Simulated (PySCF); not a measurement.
Positional isomers: quinoline methyl. Isolated molecules, 0 K electronic values unless said otherwise. Strings in code marks are SMILES.

Level of theory: TPSSh-D3(BJ)/def2-TZVP // B3LYP-D3(BJ)/def2-SVP (PySCF). Excitations are Tamm–Dancoff values on a coarser integration grid. The basis has no diffuse functions, so Rydberg states are missing or too high.

```
species                T1 excitation (TDA) (eV)  dipole moment (D)  S1 oscillator strength
---------------------  ------------------------  -----------------  ----------------------
`Cc1ccc2ccccc2n1`                          3.10                  ?                   0.001
`Cc1ccc2cccnc2c1`                          3.07               1.97                       ?
`Cc1cccc2cccnc12`                          2.96               1.53                   0.001
`Cc1cccc2ncccc12`                          2.96               2.39                   0.001
`c1c2c(ccc1)c(C)ccn2`                      3.03               2.47                       ?
`Cc1cnc2ccccc2c1`                          3.06               2.14                       ?
```

Problem. Complete the blanks.

Solution. 
- `Cc1ccc2ccccc2n1`, dipole moment (D): 1.71
- `Cc1ccc2cccnc2c1`, S1 oscillator strength: 0.001
- `c1c2c(ccc1)c(C)ccn2`, S1 oscillator strength: 0.001
- `Cc1cnc2ccccc2c1`, S1 oscillator strength: 0.001
